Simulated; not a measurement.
A first, cheap relaxation of CH$_{8}$O$_{2}$Si$_{2}$, SMILES `C[SiH](O)[SiH2]O`.

```yaml
crystal:
  periodic: [false, false, false]
  atoms:
    - {symbol: C, position_ang: [-1.733500, 0.217900, 1.024500]}
    - {symbol: Si, position_ang: [-0.305100, 0.723300, -0.067100]}
    - {symbol: O, position_ang: [0.745900, 1.825500, 0.709800]}
    - {symbol: Si, position_ang: [0.875700, -1.160400, -0.765600]}
    - {symbol: O, position_ang: [2.346800, -0.749700, -1.345400]}
    - {symbol: H, position_ang: [-2.291800, 1.059300, 1.344900]}
    - {symbol: H, position_ang: [-1.392600, -0.291700, 1.915900]}
    - {symbol: H, position_ang: [-2.410400, -0.463100, 0.461000]}
    - {symbol: H, position_ang: [-0.798600, 1.390400, -1.296200]}
    - {symbol: H, position_ang: [1.285100, 1.468700, 1.390400]}
    - {symbol: H, position_ang: [1.054700, -2.065700, 0.398200]}
    - {symbol: H, position_ang: [0.143000, -1.915900, -1.811500]}
    - {symbol: H, position_ang: [2.366000, 0.000200, -1.993600]}
basis:
  gaussian: {orbitals: def2-SVP}
hamiltonian: {xc: pbe, dispersion: d4}
relax: {f_tol: 0.03, max_steps: 200}
```

```sh
$ dft run in.yaml --threads 4 --pin off --events-out ev --progress --plain
```

Output, abridged:

```
Functional definition: PBE
  name "PBE"
  cite "Perdew, Burke & Ernzerhof, Phys. Rev. Lett. 77, 3865 (1996) doi:10.1103/PhysRevLett.77.3865"
  parent pbe
  parameter kappa = 0.804
  parameter beta = 0.06672455060314922
  exchange = pbe_x(kappa = kappa, mu = beta*pi^2/3)
  correlation = pbe_c(beta = beta)
mean field -20995.30781196 eV, -771.5633309588 hartree, gradient 5.2e-5 eV, S^2 0.000000; 0 other end points of the search recorded, 0 dependent functions left out
the calculation of the forces begins
relax step   1: F+E_penalty+E_count = -20995.58642350 eV  Δ(F+E_penalty+E_count) = +0.000e0 eV  max|allowed force component| = 1.850e0 eV/Å  Δτ_max = 0.0000 Å  (28 SCF iters, accepted)
these checks for a lower state are left out or cut short: starts, cluster_reference, orbital_swaps, neighbouring_geometries, increment
mean field -20995.50290676 eV, -771.5705005605 hartree, gradient 2.6e-5 eV, S^2 0.000000; 0 other end points of the search recorded, 0 dependent functions left out
the calculation of the forces begins
relax step   2: F+E_penalty+E_count = -20995.77825307 eV  Δ(F+E_penalty+E_count) = -1.918e-1 eV  max|allowed force component| = 9.958e-1 eV/Å  Δτ_max = 0.1248 Å  (28 SCF iters, accepted)
these checks for a lower state are left out or cut short: starts, cluster_reference, orbital_swaps, neighbouring_geometries, increment
mean field -20995.52769871 eV, -771.5714116479 hartree, gradient 2.5e-5 eV, S^2 0.000000; 0 other end points of the search recorded, 0 dependent functions left out
the calculation of the forces begins
relax step   3: F+E_penalty+E_count = -20995.80275515 eV  Δ(F+E_penalty+E_count) = -2.450e-2 eV  max|allowed force component| = 2.916e-1 eV/Å  Δτ_max = 0.0737 Å  (28 SCF iters, accepted)
these checks for a lower state are left out or cut short: starts, cluster_reference, orbital_swaps, neighbouring_geometries, increment
mean field -20995.53662875 eV, -771.5717398205 hartree, gradient 2.1e-5 eV, S^2 0.000000; 0 other end points of the search recorded, 0 dependent functions left out
the calculation of the forces begins
relax step   4: F+E_penalty+E_count = -20995.81180548 eV  Δ(F+E_penalty+E_count) = -9.050e-3 eV  max|allowed force component| = 8.234e-2 eV/Å  Δτ_max = 0.0519 Å  (28 SCF iters, accepted)
these checks for a lower state are left out or cut short: starts, cluster_reference, orbital_swaps, neighbouring_geometries, increment
mean field -20995.53730296 eV, -771.5717645976 hartree, gradient 2.0e-5 eV, S^2 0.000000; 0 other end points of the search recorded, 0 dependent functions left out
the calculation of the forces begins
relax step   5: F+E_penalty+E_count = -20995.81290760 eV  Δ(F+E_penalty+E_count) = -1.102e-3 eV  max|allowed force component| = 1.149e-1 eV/Å  Δτ_max = 0.0609 Å  (28 SCF iters, accepted)
these checks for a lower state are left out or cut short: starts, cluster_reference, orbital_swaps, neighbouring_geometries, increment
mean field -20995.53868141 eV, -771.5718152547 hartree, gradient 1.8e-5 eV, S^2 0.000000; 0 other end points of the search recorded, 0 dependent functions left out
the calculation of the forces begins
relax step   6: F+E_penalty+E_count = -20995.81459006 eV  Δ(F+E_penalty+E_count) = -1.682e-3 eV  max|allowed force component| = 4.047e-2 eV/Å  Δτ_max = 0.0184 Å  (29 SCF iters, accepted)
these checks for a lower state are left out or cut short: starts, cluster_reference, orbital_swaps, neighbouring_geometries, increment
mean field -20995.53908874 eV, -771.5718302236 hartree, gradient 1.5e-5 eV, S^2 0.000000; 0 other end points of the search recorded, 0 dependent functions left out
the calculation of the forces begins
relax step   7: F+E_penalty+E_count = -20995.81508969 eV  Δ(F+E_penalty+E_count) = -4.996e-4 eV  max|allowed force component| = 2.352e-2 eV/Å  Δτ_max = 0.0196 Å  (29 SCF iters, accepted)
[...]
these checks for a lower state are left out or cut short: starts, cluster_reference, orbital_swaps, neighbouring_geometries, increment
mean field -20995.58455328 eV, -771.5735010148 hartree, gradient 1.1e-5 eV, S^2 0.000000; 0 other end points of the search recorded, 0 dependent functions left out
the calculation of the forces begins
relax step  41: F+E_penalty+E_count = -20995.86682027 eV  Δ(F+E_penalty+E_count) = +5.689e-2 eV  max|allowed force component| = 5.108e-1 eV/Å  Δτ_max = 0.1500 Å  (27 SCF iters, rejected (line search))
these checks for a lower state are left out or cut short: starts, cluster_reference, orbital_swaps, neighbouring_geometries, increment
mean field -20995.64374047 eV, -771.5756761038 hartree, gradient 7.5e-6 eV, S^2 0.000000; 0 other end points of the search recorded, 0 dependent functions left out
the calculation of the forces begins
relax step  42: F+E_penalty+E_count = -20995.92672149 eV  Δ(F+E_penalty+E_count) = -3.009e-3 eV  max|allowed force component| = 2.002e-2 eV/Å  Δτ_max = 0.0750 Å  (29 SCF iters, accepted)
these checks for a lower state are left out or cut short: starts, cluster_reference, orbital_swaps, neighbouring_geometries, increment
mean field -20995.64235181 eV, -771.5756250716 hartree, gradient 2.6e-5 eV, S^2 0.000000; 0 other end points of the search recorded, 0 dependent functions left out
the calculation of the forces begins
relax step  43: F+E_penalty+E_count = -20995.92543248 eV  Δ(F+E_penalty+E_count) = +1.289e-3 eV  max|allowed force component| = 4.174e-1 eV/Å  Δτ_max = 0.0733 Å  (28 SCF iters, rejected (line search))
these checks for a lower state are left out or cut short: starts, cluster_reference, orbital_swaps, neighbouring_geometries, increment
mean field -20995.64439056 eV, -771.5756999940 hartree, gradient 2.2e-5 eV, S^2 0.000000; 0 other end points of the search recorded, 0 dependent functions left out
the calculation of the forces begins
relax step  44: F+E_penalty+E_count = -20995.92743101 eV  Δ(F+E_penalty+E_count) = -7.095e-4 eV  max|allowed force component| = 4.877e-2 eV/Å  Δτ_max = 0.0359 Å  (30 SCF iters, accepted)
these checks for a lower state are left out or cut short: starts, cluster_reference, orbital_swaps, neighbouring_geometries, increment
mean field -20995.64472135 eV, -771.5757121503 hartree, gradient 2.3e-5 eV, S^2 0.000000; 0 other end points of the search recorded, 0 dependent functions left out
the calculation of the forces begins
relax step  45: F+E_penalty+E_count = -20995.92786164 eV  Δ(F+E_penalty+E_count) = -4.306e-4 eV  max|allowed force component| = 6.998e-2 eV/Å  Δτ_max = 0.0363 Å  (29 SCF iters, accepted)
these checks for a lower state are left out or cut short: starts, cluster_reference, orbital_swaps, neighbouring_geometries, increment
mean field -20995.64480340 eV, -771.5757151659 hartree, gradient 2.3e-5 eV, S^2 0.000000; 0 other end points of the search recorded, 0 dependent functions left out
the calculation of the forces begins
relax step  46: F+E_penalty+E_count = -20995.92803703 eV  Δ(F+E_penalty+E_count) = -1.754e-4 eV  max|allowed force component| = 5.596e-2 eV/Å  Δτ_max = 0.0303 Å  (30 SCF iters, accepted)
these checks for a lower state are left out or cut short: starts, cluster_reference, orbital_swaps, neighbouring_geometries, increment
mean field -20995.63881669 eV, -771.5754951582 hartree, gradient 1.6e-5 eV, S^2 0.000000; 0 other end points of the search recorded, 0 dependent functions left out
the calculation of the forces begins
relax step  47: F+E_penalty+E_count = -20995.92184228 eV  Δ(F+E_penalty+E_count) = +6.195e-3 eV  max|allowed force component| = 4.102e-1 eV/Å  Δτ_max = 0.0230 Å  (29 SCF iters, rejected (line search))
these checks for a lower state are left out or cut short: starts, cluster_reference, orbital_swaps, neighbouring_geometries, increment
mean field -20995.64489908 eV, -771.5757186818 hartree, gradient 1.7e-5 eV, S^2 0.000000; 0 other end points of the search recorded, 0 dependent functions left out
the calculation of the forces begins
relax step  48: F+E_penalty+E_count = -20995.92815638 eV  Δ(F+E_penalty+E_count) = -1.194e-4 eV  max|allowed force component| = 3.999e-3 eV/Å  Δτ_max = 0.0115 Å  (29 SCF iters, accepted)
mean field -20995.64489908 eV, -771.5757186818 hartree, gradient 1.6e-5 eV, S^2 0.000000; 1 other end points of the search recorded, 0 dependent functions left out
the calculation of the forces begins
Total energy: -20995.92819704 eV, -771.5861296900 hartree
Atom 0 at    -1.762937     0.241700     1.231771 Å, force    -0.000081    -0.001761    -0.001342 eV/Å
Atom 1 at    -0.575542     0.707303    -0.151075 Å, force    -0.001606     0.000143     0.000104 eV/Å
Atom 2 at     0.616414     1.768553     0.400896 Å, force     0.001681     0.003674    -0.000001 eV/Å
Atom 3 at     0.790377    -1.071368    -0.904285 Å, force    -0.003999    -0.001107    -0.001911 eV/Å
Atom 4 at     2.269466    -0.229845    -0.729591 Å, force     0.001692     0.000119     0.002421 eV/Å
Atom 5 at    -2.250776     1.149600     1.642753 Å, force     0.000859     0.000644     0.000265 eV/Å
Atom 6 at    -1.235473    -0.272604     2.059660 Å, force     0.000833    -0.000712     0.001114 eV/Å
Atom 7 at    -2.560375    -0.429293     0.850132 Å, force     0.001201    -0.000424     0.000479 eV/Å
Atom 8 at    -1.371074     1.313998    -1.282508 Å, force     0.001981    -0.001515     0.000117 eV/Å
Atom 9 at     1.501036     1.430686     0.137546 Å, force    -0.002209    -0.000831    -0.000785 eV/Å
Atom 10 at     0.776492    -2.310462    -0.035082 Å, force    -0.001079     0.001739     0.000561 eV/Å
Atom 11 at     0.598850    -1.543741    -2.327197 Å, force     0.001136     0.000419    -0.001303 eV/Å
Atom 12 at     3.088742    -0.715727    -0.927720 Å, force    -0.000409    -0.000387     0.000281 eV/Å
Dipole moment:     0.188568    -0.413491    -0.065091 e Å
```

Run time 63 s (4 threads of a server CPU on a shared host); peak host memory 0.17 GiB.
